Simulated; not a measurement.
Kinetic energies: the exact non-interacting value of the Kohn-Sham orbitals and orbital-free approximations, in hartree. Species: No [Rn] 5f14 7s2; In3+ [Kr] 4d10; Cm+ [Rn] 5f7 7s2. Calculated with a radial shooting solver on a logarithmic mesh with Libxc functionals: non-relativistic Kohn-Sham, LDA (Slater exchange, Perdew-Wang correlation), spin-polarised, spherical densities, point nucleus. Every spin shell is full or empty, so the densities are truly spherical. Functionals are evaluated on that one density, not self-consistently.

functional           No     In3+      Cm+
exact           32775.1  5732.10  28378.9
Thomas-Fermi      31380   5427.0    27148
von Weizsacker    10681   2396.3   9442.6
LC94              32787   5736.0    28390
Perdew 92         32569   5693.8    28199
Pearson           32525   5679.0    28159
PG1               36475   6602.7    31660
DePristo-Kress    32710   5726.8    28324
Ernzerhof         32627   5709.5    28250

Cost: 3 timed runs behind this took 0.2 to 0.34 s of wall time each, on one thread (processor not recorded).
